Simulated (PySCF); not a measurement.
# NQR parameters of `N#[N]->[W](<-[C-]#[O+])(<-[C-]#[O+])(<-[C-]#[O+])(<-[C-]#[O+])<-[N]#N`, C4N4O4W

Bonds: W1-N2 2.142 Å, W1-C4 2.016 Å, W1-N6 2.143 Å, W1-C8 2.016 Å, W1-C10 2.068 Å, W1-C12 2.068 Å, N2-N3 1.108 Å, C4-O5 1.147 Å, N6-N7 1.108 Å, C8-O9 1.147 Å, C10-O11 1.143 Å, C12-O13 1.143 Å.

Calculated values (PySCF integrals, density fitting): field gradients with picture change, PBE0/pcSseg-1 (x2c-TZVPall-2c with s functions decontracted on W), 2c X2C, spin–orbit coupling included (SNSO), gas phase, Gaussian nuclear model, PBE0-D3(BJ)/def2-SVP geometry.

Quadrupole moments (barn): 17O -0.02558, 14N 0.02044.

Task: Give Vzz, the asymmetry η and eQq/h.

Result: 
| nucleus | atoms | Vzz (au) | η | eQq/h (MHz) |
| --- | --- | --- | --- | --- |
| 17O | O5/O9 | -0.162 | 0.06 | 0.97 |
| 17O | O11/O13 | -0.264 | 0.03 | 1.59 |
| 14N | N2/N6 | -0.788 | 0.02 | -3.78 |
| 14N | N3/N7 | -0.963 | 0.02 | -4.63 |

Task: What do the heavy atoms' gradients become without picture change?

Result: 
```
atoms  with picture change  without
   W1               -2.280   -2.480
```

Vzz in au. Without picture change the untransformed operator acts on decoupled orbitals, whose amplitude near the nucleus is too large.

Cost: the PySCF run behind this (13 atoms in its input) took 18 min of wall time on one thread of Arm Neoverse V1, with a peak memory of 2.6 GiB. The host was shared, so the time is rough.
